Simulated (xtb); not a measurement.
CHO2 (SMILES [O]C=O), doublet, geometry from GFN2-xTB.

Input for xtb:
```
$ xtb mol.xyz --gfn 2 --chrg 0 --uhf 1 --json

# file mol.xyz
4

O      1.15623491    -0.01312691     0.00983414
C     -0.02457140     0.19152173     0.00045866
O     -1.11548103    -0.30452915    -0.01059486
H     -0.17860263     1.39211811     0.00333384
```

Task: Predict the dipole moment from GFN2-xTB in xtb.

Result: 2.44 D

Task: What partial charges in atom order does GFN2-xTB give?

Result: O1 -0.29, C2 0.39, O3 -0.29, H4 0.19

Task: What total energy does GFN2-xTB give?

Result: -10.6992 Eh
